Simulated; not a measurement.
Reactions of CH₇BSSi (`CSB[SiH3]`).

Isolated molecules relaxed with PBE0-D4/def2-TZVP; ΔE leaves out vibrations. CCSD(T)/CBS adds triple-zeta CCSD(T) − MP2 to the extrapolated MP2 energy (def2 sets, frozen cores). This one scheme is used for every species. Elements past krypton have def2 core potentials. For Ge, In outer-core shells are correlated without core-valence functions, which leaves a few kJ/mol of doubt a bond. Scalar relativity is left out up to krypton. One conformer a species, not always the lowest.

Problem. Order these by ΔE at CCSD(T)/CBS, lowest first. (Estimate.)
A. `CSB[SiH3]` + `[NH2][InH][OH]` → `[OH][InH][NH][SiH3]` + `BSC`
B. `CSB[SiH3]` + `[OH][Ge]([OH])([SH])[Cl]` → `CSBS` + `[OH][Ge]([OH])([SiH3])[Cl]`
C. `CSB[SiH3]` + `CO[SiH](C)[GeH3]` → `CS[BH][GeH3]` + `CO[SiH](C)[SiH3]`
D. `CSB[SiH3]` + `OCO` → `OCOB[SiH3]` + CH₃SH

Solution. A (-69.7 kJ/mol), B (-55.1 kJ/mol), D (-16.1 kJ/mol), C (+8.8 kJ/mol).

Largest T1 diagnostic: 0.016, for `[NH2][InH][OH]`.

Wall-clock times of runs on species here: PBE0-D4/def2-TZVP vibrational analysis (10 runs), 7.5 s to 3.9 min each. They ran on 2 to 8 threads of various AMD EPYC, Arm Neoverse and Intel Xeon processors (where recorded). Some shared hosts; development build.
